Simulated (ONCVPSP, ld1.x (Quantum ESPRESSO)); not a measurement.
Hardness and transferability of assorted potentials

Generated with ld1.x 7.5 (TM, RRKJ, ultrasoft, PAW), atompaw 4.2 or ONCVPSP 4.0.1. The cutoff is in Ry: for ld1.x and atompaw files where the sum of valence levels is converged to 10 mRy in a Bessel basis, for ONCV files where the hardest occupied wave has 1 mHa per electron of residual kinetic energy. The error is the largest all-electron minus pseudo excitation energy over each file’s own test configurations (ionisations up to +4, promotions, holes and added fractions of an electron), all of which were solved. The labels leave out finer settings (local radius, basis sizes, second energies), which also bear on the numbers. Spin-polarised tests are not counted. The rows are a selection from randomly drawn settings: files with unsolved tests, undetermined cutoffs or missed reference levels are left out.

A true bound ghost makes a file unfit for plane-wave use even where its test errors are small: the radial tests pick states by their node count and pass the ghost by.

| element | potential | cutoff (Ry) | largest error (meV) | bound ghosts |
| --- | --- | --- | --- | --- |
| Sc | ONCV, PBE, scalar-relativistic, rc 2.00/1.35/1.80/1.95 (spdf), local smoothed, core correction yes, reference 3s2 3p6 3d1 4s1.75, qcut 6.6/11.8/7.2/4.9, projectors 3/2/2/1 | 61 | -324 | none |
| Fe | ONCV, PBE, scalar-relativistic, rc 1.15/1.25/1.65 (spd), local smoothed, core correction no, reference 3s2 3p6 3d6 4s1.5 4p0.5, qcut 11.7/13.9/9.2, projectors 2/3/3 | 91 | +7.9 | none |
| Rb | ONCV, LDA (Perdew-Wang 92), fully relativistic, rc 2.15/1.80/1.80 (spd), local d, core correction yes, reference 4s2 4p6 5s1, qcut 4.6/5.2/6.3, projectors 2/2/0 | 20 | -125 | none |
| In | ONCV, PBE, scalar-relativistic, rc 1.25/1.35/1.55 (spd), local smoothed, core correction yes, reference 4s2 4p6 4d10 5s1.75 5p1.25, qcut 10.6/9.1/9.5, projectors 2/2/1 | 81 | -134 | none |
| I | ONCV, PBE, scalar-relativistic, rc 1.40/1.55/1.40 (spd), local smoothed, core correction yes, reference 4s2 4p6 4d10 5s1.5 5p5.5, qcut 8.2/6.9/10, projectors 2/2/3 | 83 | -778 | none |
| Ta | TM semilocal, Wu–Cohen, scalar-relativistic, rc 2.80/3.05/1.75 (spd), local s, core correction yes, reference 5d4 6s1 6p0 | 30 | -60 | none |
| Np | ONCV, PBE, scalar-relativistic, rc 2.65/2.95/3.20/1.90 (spdf), local f, core correction yes, reference 5f4 6s2 6p6 6d1 7s1.5 7p0.5, qcut 4.3/5.5/5.7/10.7, projectors 2/2/1/0 | 77 | +146 | s, p |
| Cm | ONCV, BLYP, scalar-relativistic, rc 2.05/2.75/3.65/1.70 (spdf), local smoothed, core correction yes, reference 5f7 6s2 6p6 6d1 7s1.5, qcut 6.9/4/3.8/11.4, projectors 2/2/2/1 | 93 | -11 | none |

(1) Fill in the row for Sn: ONCV, PBEsol, fully relativistic, rc 1.70/2.35/0.95 (spd), local smoothed, core correction yes, reference 4d10 5s2 5p0.5, qcut 3.2/3/8.8, projectors 3/2/2.

## Answers

(1) cutoff 142 Ry, largest error -11 meV, bound ghosts: s, p3/2, p1/2.

Time and hardware: 9 timed runs behind this needed 2.3 to 7.6 s of wall time each (median 4.8 s), on one thread (processor not recorded).
